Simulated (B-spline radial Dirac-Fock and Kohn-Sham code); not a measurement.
Model: Dirac-Fock energy differences between relaxed states, corrected for Breit and QED terms. Program: a radial atomic solver. Free atoms and ions in their tabulated ground configurations, energies from the vacuum level.

Question: Order these levels by binding energy, lowest first.
A. Ru⁵⁺ 3p1/2
B. Sn 3d5/2
C. Ir⁵⁺ 4p1/2
D. In³⁺ 3p3/2
E. Bh 5p3/2
F. Fe⁴⁺ 2p1/2

Answer: E (385.4 eV), B (493.2 eV), A (571.7 eV), C (663.3 eV), D (706.9 eV), F (803.0 eV).

Values without a named source are computed, but for edge energies of neutral atoms, which are taken from tables.
